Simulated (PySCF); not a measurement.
**Question.** What does the PBE0-D3(BJ)/def2-SVP structure of `BCBP` (CH7B2P) look like in three dimensions?

**Answer.** 
Z-matrix in Å and degrees, rows numbered from 1:
```
B 
C   1  1.5542
B   2  1.5668  1  105.00
P   3  1.8805  2  123.07  1   103.00
H   1  1.2102  2  121.08  3  -108.93
H   1  1.2101  2  120.26  3    68.83
H   2  1.0981  1  114.68  3   126.07
H   2  1.1078  1  106.79  3  -109.26
H   3  1.2109  2  120.08  1   -66.51
H   4  1.4197  3  103.03  2   145.70
H   4  1.4210  3  103.94  2    42.31
```

B1 (three-coordinate boron) is planar (angles 121.1°, 120.3° and 118.6°, sum 360.0°, 0.01 Å off the plane of its three neighbours). B3 (three-coordinate boron) is almost planar (angles 123.1°, 120.1° and 116.1°, sum 359.2°, 0.08 Å off the plane of its three neighbours). P4 (three-coordinate phosphorus) is pyramidal (angles 103.9°, 103.0° and 99.5°, sum 306.4°, 0.68 Å off the plane of its three neighbours).

Theory: PBE0-D3(BJ)/def2-SVP geometry optimisation, gas phase (PySCF 2.14.0).

Point group: C1 (no symmetry element, even within 0.4 Å). Not checked by PBE0-D3(BJ)/def2-SVP frequencies. One conformer, not necessarily the lowest (H–B1–C2–B3 -109° and 69°, B1–C2–B3–P4 103°, C2–B3–P4–H 146° and 42°).

Hardware: one thread of an Arm Neoverse V1, shared host with 32 logical CPUs at a one-minute load of 27. Cost: 28 s, 0.39 GiB resident at most. These figures are those of the optimisation.
